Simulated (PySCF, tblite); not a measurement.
C4H8B2OSi.
Cartesian coordinates in Å at the GFN2-xTB level; atoms count from 1:
```
atom  x, y, z in Å
B1    -2.2604   -1.4904   -0.2034
C2    -0.9900   -0.6375   -0.0937
C3     0.3424   -1.0815   -0.2866
C4     1.1755   -0.0070   -0.0948
Si5    3.0397    0.2030   -0.1349
O6     0.4353    1.0744    0.2048
C7    -0.8769    0.7310    0.2141
B8    -1.9217    1.7958    0.5328
H9    -3.3134   -1.0200   -0.0269
H10   -2.1618   -2.6259   -0.4671
H11    0.6528   -2.0762   -0.5384
H12    3.3473    1.4850   -0.7668
H13    3.5903   -0.9177   -0.8969
H14    3.5528    0.1778    1.2370
H15   -1.5681    2.8870    0.7560
H16   -3.0513    1.5112    0.5534
```

Jobs on this species (16 atoms, 64 electrons) with PySCF (density fitting) and tblite. Hardware of each: Arm Neoverse N1, one thread, on a shared host. Times come from a shared host and carry two figures at best.

| level and settings | work | basis functions | SCF cycles | wall time |
| --- | --- | --- | --- | --- |
| GFN2-xTB | Hessian by finite differences | – | – | – |
| B3LYP/def2-SVPD | 8 singlets by full TDDFT, 3 Tamm–Dancoff triplets, polarisability | 231 | ? | ? |
| GFN2-xTB | L-BFGS relaxation | – | – | – |
| PBE0/pcSseg-1 | shieldings, ring-centre shieldings, charges and field gradients | 183 | 14 | 54 s |

Question: Fill in the missing figures.

Answer: 
- B3LYP/def2-SVPD; 8 singlets by full TDDFT, 3 Tamm–Dancoff triplets, polarisability: 77 s, 14 SCF cycles
